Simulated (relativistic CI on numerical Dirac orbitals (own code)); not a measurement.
## Calculated levels, Fl¹⁰²⁺

Computed by Dirac-Coulomb-Breit CI, orbitals from a KLI potential per configuration, model QED (radiative potential, 1s self-energy scaled to tabulated hydrogen-like ionisation energies up to Z = 110 and extrapolated), unscaled Slater integrals (own radial code, finite nucleus).

CI space (outside the closed core [Ne]): 3s2, 3s.3p, 3p2, 3s.3d, 3d2, 3p.3d, 3p.4s, 3s.4s, 3d.4s, 3s.4p, 3s.4d, 3s.4f, 3s.5s, 3s.5p, 4s2, 3s.5d, 3s.5f, 3s.5g, 3s.6s, 3s.6p, 3s.6d. Levels of other configurations are missing.

```csv
No.,Configuration,Term,J,E (10³ cm⁻¹),%,Landé g,Lifetime (s)
1,3s2,1S,0,0.0,99,,
2,3s.3p,3P°,0,2169.8,100,,
3,3s.3p,3P°,1,2412.1,68,1.283,2.34e-11
4,3p2,3P,0,5184.5,67,,3.71e-12
5,3s.3p,3P°,2,29498.3,100,1.459,5.33e-12
6,3s.3p,1P°,1,30014.3,68,1.128,4.05e-15
7,3p2,1D,2,32143.0,45,1.100,5.32e-14
8,3p2,3P,1,32258.5,99,1.457,5.78e-15
9,3s.3d,3D,1,32464.7,99,0.478,6.44e-15
10,3s.3d,3D,2,32777.8,46,1.090,3.25e-15
11,3p.3d,3F°,2,34756.7,75,0.723,5.55e-12
12,3p.3d,3D°,1,35339.6,50,0.800,5.28e-15
13,3s.3d,3D,3,37296.3,100,1.296,3.04e-13
14,3s.3d,1D,2,37540.0,63,1.031,1.82e-13
15,3p.3d,3P°,2,39919.0,48,1.258,2.82e-13
16,3p.3d,3F°,3,39974.8,46,1.074,3.20e-13
17,3p2,3P,2,59679.4,66,1.295,2.73e-15
18,3p2,1S,0,59966.1,67,,2.75e-15
19,3p.3d,3D°,2,62332.2,53,1.024,3.09e-15
20,3p.3d,3F°,3,62455.0,53,1.036,3.20e-15
21,3p.3d,3P°,1,62473.9,55,1.041,3.06e-15
22,3p.3d,3P°,0,62482.5,100,,3.05e-15
23,3d2,3F,2,65144.0,69,0.756,3.55e-15
24,3d2,3P,0,65545.5,63,,3.43e-15
25,3p.3d,3F°,4,67016.0,100,1.215,5.64e-15
26,3p.3d,1D°,2,67175.8,45,1.184,5.35e-15
27,3p.3d,3D°,3,67408.3,69,1.197,5.41e-15
28,3p.3d,1P°,1,67595.3,61,1.059,5.19e-15
29,3d2,3F,3,69928.3,100,1.049,6.98e-15
30,3d2,3P,2,70087.0,50,1.136,6.79e-15
```

Energies count from the lowest computed level; ° marks odd parity; lifetimes are radiative, by E1, M1, E2, M2 decay to levels of this space only; some are left blank where a channel outside the calculation adds to the decay or the decay crosses a small, uncertain gap.

The mean weight of the leading LS term, summed over parents, in these 30 levels is 71 %, and that of the leading jj configuration (from the same eigenvectors) 98 %, so jj coupling describes them better and the LS labels are nominal.

At this charge energies of transitions that change n are usually good to better than 1 %, and those within a shell (Δn = 0) to a few per cent.

LS names give the leading component of a level, which can be under half, so a name can repeat, a term be missing and a line seem to break the LS rules.

Run time: the run behind this needed 1.1 s of wall time on one thread (processor not recorded).
